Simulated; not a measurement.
**Abstraction of Cl: C2H2ClF + AlF2 → C2H2F + AlClF2**

Species: C2H2ClF (fluorochloroethylene) `C=C(F)Cl`, singlet; AlF2 `[F][Al][F]`, doublet; C2H2F `C=[C]F`, doublet; AlClF2 `[F][Al]([F])[Cl]`, singlet. A radical takes Cl: the energy is the difference in strength between the C–Cl bond broken and the Al–Cl bond made.

Shapes, held fixed at every level: PBE0-D4/def2-TZVP. Programs: an electronic-structure code. The zero-point and thermal change to 298 K, harmonic and unscaled (PBE0-D4/def2-TZVP), is -3.2 kJ/mol.

Question: Estimate ΔH(298 K) of this reaction.

Answer: B2PLYP/def2-TZVPP gives ΔH(298 K) = -88.0 kJ/mol; the levels span -147.9 to -43.4. The median of the levels is -88.6. No measured value is set beside it here. Spin contamination: C2H2F (⟨S²⟩ up to 0.93). Open shells run unrestricted unless RO is named. Core time is wall time times threads, on shared x86 and Arm servers, and rough.

```json
{"level": "HF/def2-SVP", "kind": "Hartree–Fock", "ΔH(298 K) (kJ/mol)": "-147.9", "core time (sum over the molecules)": "–"}
{"level": "SPW92/def2-TZVPP", "kind": "LDA", "ΔH(298 K) (kJ/mol)": "-43.4", "core time (sum over the molecules)": "6.4 s"}
{"level": "PBE-D4/def2-TZVPP", "kind": "GGA", "ΔH(298 K) (kJ/mol)": "-65.2", "core time (sum over the molecules)": "12 s"}
{"level": "r2SCAN-D4/def2-TZVPP", "kind": "meta-GGA", "ΔH(298 K) (kJ/mol)": "-91.5", "core time (sum over the molecules)": "22 s"}
{"level": "BHLYP-D4/def2-TZVPP", "kind": "global hybrid", "ΔH(298 K) (kJ/mol)": "-101.7", "core time (sum over the molecules)": "16 s"}
{"level": "wB97X-V/def2-TZVPP", "kind": "range-separated hybrid", "ΔH(298 K) (kJ/mol)": "-88.6", "core time (sum over the molecules)": "37 s"}
{"level": "B2PLYP/def2-TZVPP", "kind": "double hybrid", "ΔH(298 K) (kJ/mol)": "-88.0", "core time (sum over the molecules)": "25 s"}
```

Time and hardware: 32 timed runs behind this (inputs of 3 to 6 atoms) took 0.45 to 73 s of wall time each (median 2.1 s), on 2 to 4 threads of Arm Neoverse V1 (where recorded). For example: PBE-D4/def2-TZVPP single point (4 runs), 0.85 to 2.6 s each; BHLYP-D4/def2-TZVPP single point (4 runs), 1.1 to 4.2 s each; r2SCAN-D4/def2-TZVPP single point (4 runs), 2 to 4.4 s each; wB97X-V/def2-TZVPP single point (4 runs), 2.5 to 9.5 s each; PBE0-D4/def2-TZVP vibrational analysis (4 runs), 5.5 to 73 s each. Each time covers all that its run computed. Some hosts were shared, and the program was a development build.
